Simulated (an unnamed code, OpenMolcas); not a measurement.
# C2H3AlF2 (SMILES C=[CH][Al]([F])[F]): the HOMO–LUMO gap, rung by rung

C2H3AlF2: 8 atoms, total charge 0, spin state singlet. SMILES: `C=[CH][Al]([F])[F]`. Geometry: relaxed at PBE0-D4/def2-TZVP.

```xyz
8

C     0.4453    0.0013    1.3238
C    -0.2282   -0.5694    0.3226
Al   -0.2806    0.2514   -1.4079
F    -1.0905   -0.4019   -2.6778
F     0.5096    1.6698   -1.6603
H     0.9813    0.9387    1.1984
H     0.4946   -0.4388    2.3176
H    -0.7394   -1.5082    0.5281
```

Each level gives the HOMO–LUMO gap (eV). The values are calculated.

```csv
level,kind,program,value (eV),CPU time
SVWN5/def2-SVP,LDA,unnamed code,5.20,1.6 s
BLYP/def2-SVP,GGA,unnamed code,5.16,2.3 s
M06-L/def2-SVP,meta-GGA,OpenMolcas,5.66,-
TPSS/def2-SVP,meta-GGA,OpenMolcas,5.39,-
r2SCAN/def2-SVP,meta-GGA,unnamed code,5.66,4.6 s
B3LYP/def2-SVP,global hybrid,unnamed code,6.82,2.7 s
PBE0/def2-SVP,global hybrid,unnamed code,7.31,2.8 s
CAM-B3LYP/def2-SVP,range-separated hybrid,unnamed code,9.72,3.2 s
```

The values span 5.16 to 9.72 eV. Orbital gaps aren't excitation energies; they tend to grow with the share of exact exchange. Times are those of the runs behind each value, whatever else they computed, on shared processors of several kinds: orders of magnitude only.

Hardware for the timed runs behind this: one thread of AMD EPYC 9R45 (Zen 5) or Arm Neoverse V2. The hosts were shared with other jobs. The unnamed code was a development build.
